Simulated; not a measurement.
Isoelectronic series with 22 electrons, all held in the configuration [Ar] 3d2 4s2, which need not be the ground one along the series. Calculated with a radial shooting solver on a logarithmic mesh with Libxc functionals: Dirac Kohn-Sham, BLYP, spin-unpolarised, spherical densities, finite nucleus; open shells fill j = l - 1/2 first; Fermi nuclear charge, rms radius of each element as measured or else 0.836 A^(1/3) + 0.57 fm. Total energies (hartree) and mean radii <r> (bohr) (* marks an orbital that is empty in some or all of the ions):

| ion | E (hartree) | 3d5/2* | 3d3/2 | 4s1/2 |
|---|---|---|---|---|
| Ti | -853.84179 | 1.622 | 1.615 | 3.509 |
| Zn8+ | -1767.37014 | 0.6158 | 0.6137 | 1.421 |
| Sr16+ | -3034.91811 | 0.4104 | 0.4082 | 0.9360 |
| Pd24+ | -4668.28059 | 0.3102 | 0.3077 | 0.7001 |
| Xe32+ | -6684.43581 | 0.2498 | 0.2469 | 0.5579 |
| Sm40+ | -9106.1280 | 0.2092 | 0.2060 | 0.4618 |
| Yb48+ | -11963.5179 | 0.1799 | 0.1763 | 0.3919 |
| Pt56+ | -15296.8048 | 0.1578 | 0.1538 | 0.3385 |
| Rn64+ | -19159.7611 | 0.1404 | 0.1360 | 0.2960 |
| Pu72+ | -23626.9864 | 0.1264 | 0.1217 | 0.2610 |
| No80+ | -28806.0324 | 0.1149 | 0.1097 | 0.2315 |
| Ds88+ | -34850.5194 | 0.1053 | 0.09969 | 0.2058 |
| Og96+ | -42004.1953 | 0.09705 | 0.09107 | 0.1831 |

3d5/2 drops below 4s1/2 between Ti and Zn8+. 3d3/2 drops below 4s1/2 between Ti and Zn8+.

Timing: 13 timed runs behind this took 0.08 to 0.1 s of wall time each (median 0.08 s), on one thread (processor not recorded).
